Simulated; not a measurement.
Correlation energies from several functionals, in hartree. Species: B+ [He] 2s2; P [Ne] 3s2 3p3; F7+ [He]; Ge2+ [Ar] 3d10 4s2; Br2+ [Ar] 3d10 4s2 4p3. Calculated with a radial shooting solver on a logarithmic mesh with Libxc functionals: non-relativistic Kohn-Sham, exchange-only B88, spin-polarised, spherical densities, point nucleus. Every spin shell is full or empty, so the densities are truly spherical. Functionals are evaluated on that one density, not self-consistently.

functional	B+	P	F7+	Ge2+	Br2+
PW92	-0.25195	-1.1118	-0.19586	-2.7669	-3.0365
Chachiyo	-0.24632	-1.0893	-0.19320	-2.7265	-2.9910
PBE	-0.091534	-0.52341	-0.047605	-1.4545	-1.6077
PBEsol	-0.11239	-0.61473	-0.061559	-1.6675	-1.8413
LYP	-0.10692	-0.56682	-0.050391	-1.4782	-1.6034
PW91	-0.10243	-0.57484	-0.060572	-1.5827	-1.7496
AM05	-0.22082	-1.0060	-0.17072	-2.5511	-2.8070
OP (B88)	-0.11233	-0.54250	-0.075784	-1.4261	-1.5425
TPSS	-0.093229	-0.52852	-0.048573	-1.4587	-1.6109
revTPSS	-0.098525	-0.54348	-0.050663	-1.4809	-1.6345
r2SCAN	-0.091219	-0.52763	-0.043821	-1.4805	-1.6269
Tao-Mo	-0.070267	-0.47703	-0.033070	-1.3900	-1.5363

Timing: 5 timed runs behind this took 0.05 to 0.17 s of wall time each (median 0.12 s), on one thread of Arm Neoverse V2. The hosts were shared with other jobs, which can slow a run.
